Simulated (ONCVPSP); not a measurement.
# palladium: excitation energies, all-electron against ONCV

Pd, optimised norm-conserving Vanderbilt (ONCV), made with ONCVPSP 4.0.1 (PBE, fully relativistic). Core [Ar] 3d10, reference 4s2 4p6 4d7 (charge +3). Waves: 4s: rc 1.50 bohr, ncon 4, nbas 9, qcut 8.5 1/bohr, 2 projectors, debl 2.1 Ha; 4p: rc 1.10 bohr, ncon 5, nbas 8, qcut 6.9 1/bohr, 2 projectors, debl 1.7 Ha; 4d: rc 1.55 bohr, ncon 4, nbas 8, qcut 9.7 1/bohr, 2 projectors, debl 1.2 Ha. Local part: polynomial inside 1.05 bohr (lpopt 5, dvloc0 4 Ha). Core correction: none.

Open shells are filled in proportion to 2j + 1.

In the s channel the program set the typed energies aside and used -4.631, 0.050 Ha. In the p channel the program set the typed energies aside and used -3.306, 0.250 Ha (j = l + 1/2; the other j can differ). In the d channel the program set the typed energies aside and used -1.521, 0.250 Ha (j = l + 1/2; the other j can differ).

Energies are relative to the spin-unpolarised reference configuration 4s2 4p6 4d7; without spin polarisation the order of configurations can differ from experiment. Not all tests gave a result: 1 of 4 tests not solved or not reliable.

```tsv
valence configuration	charge	ΔE all-electron (eV)	error AE − PS (meV)
4s2 4p6 4d9	+1	-55.176	+2.3
4s2 4p6 4d8	+2	-34.357	+1.3
4s2 4p6 4d9 5p1	0	-59.058	+2.2
```

Levels in the configuration 4s2 4p6 4d9 5p1:

```json
{"level": "4s j=1/2", "all-electron (eV)": "-90.546", "pseudo (eV)": "-90.541"}
{"level": "4p j=3/2", "all-electron (eV)": "-54.950", "pseudo (eV)": "-54.955"}
{"level": "4p j=1/2", "all-electron (eV)": "-59.408", "pseudo (eV)": "-59.414"}
{"level": "4d j=5/2", "all-electron (eV)": "-8.343", "pseudo (eV)": "-8.343"}
{"level": "4d j=3/2", "all-electron (eV)": "-8.819", "pseudo (eV)": "-8.819"}
{"level": "5p j=3/2", "all-electron (eV)": "-1.656", "pseudo (eV)": "-1.656"}
{"level": "5p j=1/2", "all-electron (eV)": "-1.795", "pseudo (eV)": "-1.795"}
```

Time and hardware: the ONCVPSP run behind this needed 4.7 s of wall time on one thread (processor not recorded).
